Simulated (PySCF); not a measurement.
From one molecule to another.

First species: C8H12NP.
Bonds: C1–N2, N2–C3, N2–P4, P4–C5, C5–C6 (aromatic), C6–C7 (aromatic), C7–C8 (aromatic), C8–C9 (aromatic), C9–C10 (aromatic), C5–C10 (aromatic). Hydrogens: H11, H12, H13 on C1; H14, H15, H16 on C3; H17 on P4; H18 on C6; H19 on C7; H20 on C8; H21 on C9; H22 on C10.

Second species: C7H17OP.
InChI=1S/C7H17OP/c1-4-5-9(8)6-7(2)3/h7,9H,4-6H2,1-3H3

Levels: PBE0/pcSseg-1 for dipole moment, HOMO energy, LUMO energy and HOMO–LUMO gap; GFN2-xTB for rotational constant A and rotational constant C. Geometries: GFN2-xTB. All species are isolated and taken at one optimised geometry, non-relativistic unless stated. Electronic properties by PySCF.

Dipoles, sizes and rotational constants follow the conformer. The torsions of the flexible species, by atom-mapped SMILES:
- `[CH3:1][N:2]([CH3:3])[PH:4][c:5]1[cH:6][cH:7][cH:8][cH:9][cH:10]1`: C1–N2–P4–C5 -156°, N2–P4–C5–C6 45°
- `[CH3:1][CH2:2][CH2:3][P@@H:4](=[O:5])[CH2:6][CH:7]([CH3:8])[CH3:9]`: C1–C2–C3–P4 62°, C2–C3–P4–O5 45°, C3–P4–C6–C7 -170°, P4–C6–C7–C8 -60°

Values for the first species:

| Item | Value |
| --- | --- |
| Dipole moment | 1.41 D |
| HOMO energy | -6.47 eV |
| LUMO energy | -0.41 eV |
| HOMO–LUMO gap | 6.06 eV |
| Rotational constant A | 2.631 GHz |
| Rotational constant C | 0.618 GHz |

Task: Estimate the same properties for the second species, and the change in each.

Result: 
```tsv
property	first	second	second less first
dipole moment	1.41 D	3.49 D	+2.08 D
HOMO energy	-6.47 eV	-7.55 eV	-1.08 eV
LUMO energy	-0.41 eV	1.07 eV	+1.48 eV
HOMO–LUMO gap	6.06 eV	8.62 eV	+2.56 eV
rotational constant A	2.631 GHz	3.240 GHz	+0.609 GHz
rotational constant C	0.618 GHz	0.589 GHz	-0.029 GHz
```

On the first: The dipole equals about 4.7 × 10⁻³⁰ C·m (1 D = 3.33564 × 10⁻³⁰ C·m).

On the second: In atomic units the dipole is 1.37 e·bohr (1 au = 2.5417 D).

Timing: of two timed runs behind this (PBE0/pcSseg-1 NMR shielding; inputs of 22 to 26 atoms), the shorter took 50 s of wall time and the longer 57 s, on one thread of Arm Neoverse V1 (where recorded). Some hosts were shared, so the times are rough.
